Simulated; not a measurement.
`[SiH3]N[SiH2][GaH2]` + H₂ → `[SiH3]N[SiH3]` + `[GaH3]` at 600 K and 1 bar (hydrogenolysis of the Si–Ga bond).

Program: an electronic-structure code. Geometries: PBE0-D4/def2-TZVP. ΔE: electronic, gas phase. CBS: MP2 limit from def2 TZ/QZ plus the TZ coupled-cluster correction, frozen cores. This one scheme is used for every species. For Ga outer-core shells are correlated without core-valence functions, which leaves a few kJ/mol of doubt a bond. Scalar relativity is left out up to krypton. Each species was taken in one conformer, which may not be the lowest.

```
              species  CCSD(T)/CBS energy (Eh)  H − E (kJ/mol)  S (J/(mol·K))
`[SiH3]N[SiH2][GaH2]`              -2561.63827           263.9          499.2
                   H₂                 -1.17544            43.9          150.8
      `[SiH3]N[SiH3]`               -637.10515           230.1          420.6
             `[GaH3]`              -1925.70545            74.9          253.2
```

H − E and S are ideal-gas, rigid-rotor, harmonic terms from PBE0-D4/def2-TZVP, for one conformer and one mirror image of each species. For small species the MP2-based limit differs from directly extrapolated CCSD(T) by up to some mEh (0.8 for H₂); such offsets cancel only in part. 1 Eh = 2625.50 kJ/mol, R = 8.31446 J/(mol·K).

**Question.** By hand: ΔE, ΔH, ΔS and ΔG.

**Answer.** ΔE = (-637.10515) + (-1925.70545) − (-2561.63827) − (-1.17544) = 0.00311 Eh = 8.2 kJ/mol. Δ(H − E) = 230.1 + 74.9 − 263.9 − 43.9 = -2.8, so ΔH = 5.4 kJ/mol. ΔS = 420.6 + 253.2 − 499.2 − 150.8 = 23.8 J/(mol·K). ΔG = 5.4 − 600 × (23.8)/1000 = -8.9 kJ/mol.

**Question.** By hand: the equilibrium constant, and the temperature at which ΔG would vanish if ΔH and ΔS stayed fixed.

**Answer.** log₁₀ K = −ΔG/(RT ln 10) = 0.8. ΔG = 0 at ΔH/ΔS = 227 K, though so small a ΔH makes that figure unsure.

TΔS isn't small against ΔH here. A doubt of 5 kJ/mol in ΔE shifts log₁₀ K by 0.4 here. Other conformers and mirror images would add mixing entropy, several J/(mol·K) or more a flexible species. Modes under 60 cm⁻¹, often nearly free rotors, make the harmonic entropy too high. These are equilibria of isolated gas molecules and say nothing of rates. Largest T1 diagnostic: 0.013 (customary marks: 0.02 for closed shells, 0.045 for open ones).

Wall times of runs on species here (2 to 12 atoms): PBE0-D4/def2-TZVP relaxation (4 runs), 0.15 s to 2.3 min each; PBE0-D4/def2-TZVP vibrational analysis (4 runs), 0.15 s to 4 min each. They ran on 2 to 4 threads of Arm Neoverse V1 (where recorded). Some hosts were shared, and the program was a development build.
